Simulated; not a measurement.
Ideal-gas functions of C2H2ClFOSi (`FC1=CO[SiH]1Cl`) at 600 K and 1 bar, from a frequency run at PBE0-D4/def2-TZVP.

Molar mass 124.57 g/mol, point group C1 (symmetry number 1), electronic degeneracy 1, moments of inertia 119.043, 312.69, 392.41 u Å². Harmonic wavenumbers (cm⁻¹, unscaled): 112, 169, 329, 357, 404, 540, 618, 660, 702, 790, 834, 909, 1073, 1251, 1283, 1682, 2288, 3216.

Use S(trans) = R[1.5 ln M + 2.5 ln T − 1.1517]; rotational temperatures θ = 24.2544 K / I; S(rot) = R[ln(√π/σ · √(T³/θAθBθC)) + 1.5]; for each mode x = 1.438777 ν̃/T, S = R[x/(eˣ − 1) − ln(1 − e⁻ˣ)] and H = RT x/(eˣ − 1); 1 cm⁻¹ = 0.0119627 kJ/mol; R = 8.31446 J/(mol·K).

**Question.** By hand: the entropy, in J/(mol·K).

**Answer.** Translation 183.6. Rotation: θ = 0.2037, 0.0776, 0.0618 K, giving 125.8. Vibration, mode by mode: 19.27, 15.88, 10.50, 9.86, 8.90, 6.72, 5.77, 5.31, 4.90, 4.14, 3.81, 3.31, 2.43, 1.73, 1.63, 0.75, 0.22, 0.03, in all 105.2. Electronic 0.0. Sum 414.6 J/(mol·K).

**Question.** By hand: H − E and G − E in kJ/mol, counted from the electronic energy.

**Answer.** Zero-point energy ½ × 17217 × 0.0119627 = 103.0; thermal vibration 34.1; translation, rotation and pV give 4 RT = 20.0. H − E = 157.1 kJ/mol, and G − E = 157.1 − 600 × 414.6/1000 = -91.7 kJ/mol.

Vibration gives 25 % of the entropy, 19.3 J/(mol·K) of it from the mode under 150 cm⁻¹: soft modes count most, and the harmonic formula is weakest for them. The sum counts one conformer and one mirror image; others add a mixing term.

Wall-clock times of runs on this molecule (8 atoms): PBE0-D4/def2-TZVP relaxation, 29 s; PBE0-D4/def2-TZVP vibrational analysis, 1.8 min. They ran on 4 threads of AMD EPYC 7B13. The hosts were shared, and the program was a development build.
